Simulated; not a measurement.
The gradient vanishes at this geometry of MoO3 (point group C3v).

```xyz
4

Mo     0.0000     0.0000    -0.2804
O      1.6037     0.0000     0.2601
O     -0.8019     1.3888     0.2601
O     -0.8019    -1.3888     0.2601
```
Charge 0, spin multiplicity 1.

### Question
A frequency calculation with PBE0/def2-TZVP with def2 ECPs, restricted follows. What does it show?

### Answer
Minimum. Modes (cm⁻¹): 259, 346, 346, 1002, 1002, 1046.
